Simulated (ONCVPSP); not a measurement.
**Plane-wave convergence, ONCV potential for P (Z = 15)**

ONCVPSP 4.0.1 input, shortened (lines: element, Z, core and valence counts, functional; n l f; lmax; l rc ep ncon nbas qcut; lloc lpopt rc5 dvloc0; l nproj debl; icmod fcfact rcfact), PBEsol, non-relativistic:

```
  P 15.00    3    2  -116133      upf
    1    0    2.00
    2    0    2.00
    2    1    6.00
    3    0    2.00
    3    1    2.00
    1
    0    1.45    0.00    4    8    5.40
    1    1.55    0.00    3    6    4.30
    4    1    0.90    0.00
    0    1    2.20
    1    1    2.70
    3    5.25    1.75
```

Task: For each optimised wave give the share of its norm inside rc, the residual kinetic energy above qcut (Ha) and the cutoffs (Ha) for errors of 10, 1, 0.1 and 0.01 mHa per electron.

Result:

```json
{"wave": "3s", "norm inside rc": "0.311", "residual KE": "3.4e-05", "10 mHa": "7.6", "1 mHa": "10.8", "0.1 mHa": "13.4", "0.01 mHa": "29.6"}
{"wave": "3p", "norm inside rc": "0.259", "residual KE": "2.9e-04", "10 mHa": "3.1", "1 mHa": "4.9", "0.1 mHa": "17.2", "0.01 mHa": "41.4"}
```

The occupied waves need 11 Ha and 17 Ha for 1 and 0.1 mHa. Note: no bound ghost flagged; GHOST(+) flagged for s at 20.1 eV.

The ONCVPSP run behind this took 2.1 s (wall time) on one thread (processor not recorded).
